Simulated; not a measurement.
Reactions of CH6ClNSSi, SMILES `N[SiH](S)CCl`.

Computed with an electronic-structure code on PBE0-D4/def2-TZVP structures; ΔE is electronic, products minus reactants. CBS: MP2 limit from def2 TZ/QZ plus the TZ coupled-cluster correction, frozen cores. This one scheme is used for every species. Functionals use def2-TZVPP. Elements past krypton have def2 core potentials. For Br, I, In outer-core shells are correlated without core-valence functions, which leaves a few kJ/mol of doubt a bond. Scalar relativity is left out up to krypton. One conformer a species, not always the lowest.

```json
{"reaction": "`N[SiH](S)CCl` + `[CH3][In]([F])[F]` → `C[SiH](S)CCl` + `[NH2][In]([F])[F]`", "CCSD(T)/CBS(def2) (kcal/mol)": "12.5"}
{"reaction": "`N[SiH](S)CCl` + `F[CH2][AlH][SiH3]` → `N[SiH](F)S` + `[SiH3][AlH][CH2]CCl`", "CCSD(T)/CBS(def2) (kcal/mol)": "?"}
{"reaction": "`N[SiH](S)CCl` + SiH₄ → `N[SiH]([SiH3])CCl` + H₂S", "CCSD(T)/CBS(def2) (kcal/mol)": "18.7"}
{"reaction": "`N[SiH](S)CCl` + HCl → `N[SiH](Cl)CCl` + H₂S", "CCSD(T)/CBS(def2) (kcal/mol)": "-9.9"}
{"reaction": "`N[SiH](S)CCl` + `C=O` → `N[SiH](C=O)CCl` + H₂S", "CCSD(T)/CBS(def2) (kcal/mol)": "19.9"}
{"reaction": "`N[SiH](S)CCl` + `Cl[SiH2]I` → `ClC[SiH](Cl)I` + `N[SiH2]S`", "CCSD(T)/CBS(def2) (kcal/mol)": "1.5"}
{"reaction": "`N[SiH](S)CCl` → `NC(S)[SiH2]Cl`", "CCSD(T)/CBS(def2) (kcal/mol)": "?"}
{"reaction": "`N[SiH](S)CCl` + H₂O → `N[SiH](O)CCl` + H₂S", "CCSD(T)/CBS(def2) (kcal/mol)": "-9.4"}
{"reaction": "`N[SiH](S)CCl` → `C[Si](N)(S)Cl`", "CCSD(T)/CBS(def2) (kcal/mol)": "?"}
{"reaction": "`N[SiH](S)CCl` + `FBBr` → `S[SiH2]CCl` + `NB(F)Br`", "CCSD(T)/CBS(def2) (kcal/mol)": "-13.2"}
```

(1) Fill in the missing values. (Estimate.)

Largest T1 diagnostic: 0.016, for `[NH2][In]([F])[F]`.

Results:

(1) The calculation gave: `N[SiH](S)CCl` + `F[CH2][AlH][SiH3]` → `N[SiH](F)S` + `[SiH3][AlH][CH2]CCl`: -55.4 kcal/mol; `N[SiH](S)CCl` → `NC(S)[SiH2]Cl`: +21.5 kcal/mol; `N[SiH](S)CCl` → `C[Si](N)(S)Cl`: -44.3 kcal/mol.

Wall times of runs on species here (2 to 13 atoms): PBE0-D4/def2-TZVPP single point (24 runs), 0.2 to 8.5 s each on 2 to 4 threads, plus one NVIDIA H100 GPU for one of the runs; CCSD(T)/def2-TZVPP single point (24 runs), 0.25 s to 4.8 min each on 2 to 4 threads, plus one NVIDIA H100 GPU for one of the runs. They ran on various AMD EPYC, Arm Neoverse and Intel Xeon processors (where recorded). Some hosts and some GPUs were shared with other jobs. The program was a development build.
